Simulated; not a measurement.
Species: Md. Configuration: [Rn] 5f13 7s1 6f1 (not the ground configuration). Calculated with a radial shooting solver on a logarithmic mesh with Libxc functionals: Dirac Kohn-Sham, PBE, spin-unpolarised, spherical densities, point nucleus; open shells fill j = l - 1/2 first.

Unscreened Slater integrals over Kohn-Sham orbitals (hartree). Large and small components are both included. Empty in this configuration: 6f7/2.

\begin{tabular}{lr}
integral & value \\ \hline
F0(6f5/2,6f5/2) & 0.053092 \\
F2(6f5/2,6f5/2) & 0.030794 \\
F4(6f5/2,6f5/2) & 0.020975 \\
F0(6f5/2,7s1/2) & 0.065074 \\
G3(6f5/2,7s1/2) & 0.00052192 \\
F0(6f5/2,5f7/2) & 0.065142 \\
F2(6f5/2,5f7/2) & 0.00067756 \\
F4(6f5/2,5f7/2) & 5.1469e-05 \\
G2(6f5/2,5f7/2) & 2.5502e-05 \\
G4(6f5/2,5f7/2) & 1.8236e-05 \\
G6(6f5/2,5f7/2) & 1.3742e-05 \\
F0(6f5/2,5f5/2) & 0.065143 \\
F2(6f5/2,5f5/2) & 0.00061869 \\
F4(6f5/2,5f5/2) & 4.4492e-05 \\
G0(6f5/2,5f5/2) & 2.7286e-05 \\
G2(6f5/2,5f5/2) & 2.4134e-05 \\
G4(6f5/2,5f5/2) & 1.7229e-05 \\
F0(6f5/2,6f7/2) & 0.053083 \\
F2(6f5/2,6f7/2) & 0.030795 \\
F4(6f5/2,6f7/2) & 0.020977 \\
G2(6f5/2,6f7/2) & 0.030795 \\
G4(6f5/2,6f7/2) & 0.020977 \\
G6(6f5/2,6f7/2) & 0.015687 \\
F0(7s1/2,7s1/2) & 0.26061 \\
F0(7s1/2,5f7/2) & 0.33080 \\
G3(7s1/2,5f7/2) & 0.018433 \\
F0(7s1/2,5f5/2) & 0.33187 \\
G3(7s1/2,5f5/2) & 0.016758 \\
F0(7s1/2,6f7/2) & 0.065032 \\
G3(7s1/2,6f7/2) & 0.00050821 \\
F0(5f7/2,5f7/2) & 0.82829 \\
F2(5f7/2,5f7/2) & 0.40296 \\
F4(5f7/2,5f7/2) & 0.26116 \\
F6(5f7/2,5f7/2) & 0.19117 \\
F0(5f7/2,5f5/2) & 0.84419 \\
F2(5f7/2,5f5/2) & 0.41165 \\
F4(5f7/2,5f5/2) & 0.26713 \\
G2(5f7/2,5f5/2) & 0.41089 \\
G4(5f7/2,5f5/2) & 0.26674 \\
G6(5f7/2,5f5/2) & 0.19541 \\
F0(5f7/2,6f7/2) & 0.065111 \\
F2(5f7/2,6f7/2) & 0.00068389 \\
F4(5f7/2,6f7/2) & 5.7449e-05 \\
F6(5f7/2,6f7/2) & 2.4537e-05 \\
G0(5f7/2,6f7/2) & 4.0567e-05 \\
G2(5f7/2,6f7/2) & 3.4981e-05 \\
G4(5f7/2,6f7/2) & 2.4738e-05 \\
G6(5f7/2,6f7/2) & 1.8591e-05 \\
F0(5f5/2,5f5/2) & 0.86088 \\
F2(5f5/2,5f5/2) & 0.42123 \\
F4(5f5/2,5f5/2) & 0.27382 \\
F0(5f5/2,6f7/2) & 0.065112 \\
F2(5f5/2,6f7/2) & 0.00062564 \\
F4(5f5/2,6f7/2) & 5.0818e-05 \\
G2(5f5/2,6f7/2) & 3.4112e-05 \\
G4(5f5/2,6f7/2) & 2.4009e-05 \\
G6(5f5/2,6f7/2) & 1.8043e-05 \\
F0(6f7/2,6f7/2) & 0.053073 \\
F2(6f7/2,6f7/2) & 0.030796 \\
F4(6f7/2,6f7/2) & 0.020980 \\
F6(6f7/2,6f7/2) & 0.015690 \\
\end{tabular}

The run behind this took 0.37 s of wall time on one thread (processor not recorded).
